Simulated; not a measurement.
All-electron atom: He+ in 1s1.

Method: scalar-relativistic Kohn-Sham, revPBE, spin-polarised, spherical densities, point nucleus; open shells are filled with parallel spins first; computed with a radial shooting solver on a logarithmic mesh with Libxc functionals.

Energy parts (hartree):
part                    energy
total                 -2.00298
kinetic                1.99728
electron-nucleus      -3.99674
Hartree                0.62066
exchange-correlation  -0.62419

Orbitals (lengths in bohr, moments of r in powers of bohr; <r^-3> diverges for s and p1/2):
\begin{tabular}{lrrrrr}
orbital & occ. & eigenvalue (hartree) & <r^-3> & <r> & <r^2> \\ \hline
1s up & 1 & -1.54867 & - & 0.7586 & 0.7756 \\
\end{tabular}

The highest occupied level is 1s up at -42.141 eV. Summed over all electrons, <r^2> = 0.7756 bohr^2, which gives a Langevin (diamagnetic) susceptibility term of -0.614 x 10^-6 cm^3/mol.

Run time: the run behind this took 0.06 s (wall time) on one thread (processor not recorded).
